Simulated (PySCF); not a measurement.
Choosing a molecule for a target property.

Each SMILES stands for a single optimised conformer of the isolated species, non-relativistic unless stated. Electronic properties by PySCF.

The conformers computed, where there is a choice (atom-mapped SMILES and torsion angles):
- `[CH3:1][O:2][C@@H:3]([F:4])[C@@H:5]1[CH:6]=[CH:7][CH2:8]1`: C1–O2–C3–F4 67°, O2–C3–C5–C6 170°
- `[F:1][CH2:2][CH2:3][C@@H:4]1[CH:5]=[CH:6][CH2:7][O:8]1`: F1–C2–C3–C4 -179°, C2–C3–C4–C5 176°
- `[CH3:1][C:2]1([NH:3][Si:4]([CH3:5])([NH2:6])[NH2:7])[CH2:8][CH2:9]1`: C1–C2–N3–Si4 112°, C2–N3–Si4–C5 -46°, H–N6–Si4–N3 56°, H–N6–Si4–N3 -169°, H–N7–Si4–N3 56°, H–N7–Si4–N3 -172°
- `[O:1]=[C:2]([F:3])[c:4]1[cH:5][cH:6][c:7]([C:8](=[O:9])[F:10])[cH:11][cH:12]1`: O1–C2–C4–C5 180°, C6–C7–C8–O9 0°

The conformers of `C=C[C@@H]1CC=NCC1`, `C=C([SiH2]N)N(C)CCN` and `C=C[C@@H]1CC[C+](C)C[C@H]1F` aren't listed.

Task: Wanted: HOMO–LUMO gap between 7 eV and 7.3 eV (PBE0/pcSseg-1) and HOMO energy below -6 eV (PBE0/pcSseg-1), at GFN2-xTB geometries. Which candidate meets both?
A. `CO[C@@H](F)[C@@H]1C=CC1`
B. `CC1(N[Si](C)(N)N)CC1`
C. `FCC[C@@H]1C=CCO1`
D. `C=C[C@@H]1CC=NCC1`
E. `C=C[C@@H]1CC[C+](C)C[C@H]1F`
F. `C=C([SiH2]N)N(C)CCN`

Result: C. Computed values:
```csv
species,HOMO–LUMO gap,HOMO energy
C=C[C@@H]1CC[C+](C)C[C@H]1F,2.90 eV,-11.12 eV
C=C([SiH2]N)N(C)CCN,6.17 eV,-5.69 eV
C=C[C@@H]1CC=NCC1,6.92 eV,-6.74 eV
FCC[C@@H]1C=CCO1,7.15 eV,-7.02 eV
CC1(N[Si](C)(N)N)CC1,7.42 eV,-6.32 eV
CO[C@@H](F)[C@@H]1C=CC1,7.73 eV,-7.45 eV
```

Task: Wanted: smallest rotational constant between 0.6 GHz and 1.04 GHz (GFN2-xTB) and dipole moment below 1.6 D (PBE0/pcSseg-1), at GFN2-xTB geometries. Which candidate meets both?
A. `O=C(F)c1ccc(C(=O)F)cc1`
B. `FCC[C@@H]1C=CCO1`
C. `O(C)[C@@H](F)[C@@H]1C=CC1`
D. `CC1(N[Si](C)(N)N)CC1`

Result: D. Computed values:
```csv
species,smallest rotational constant,dipole moment
O=C(F)c1ccc(C(=O)F)cc1,0.391 GHz,0.00 D
CC1(N[Si](C)(N)N)CC1,0.863 GHz,1.46 D
FCC[C@@H]1C=CCO1,0.975 GHz,2.84 D
O(C)[C@@H](F)[C@@H]1C=CC1,1.105 GHz,1.66 D
```

Run times: 7 timed runs behind this (PBE0/pcSseg-1 NMR shielding; inputs of 16 to 24 atoms) took 26 s to 2.8 min of wall time each (median 45 s), on one thread of various Arm Neoverse and Intel Xeon processors (where recorded). Some hosts were shared with other jobs, which can slow a run.
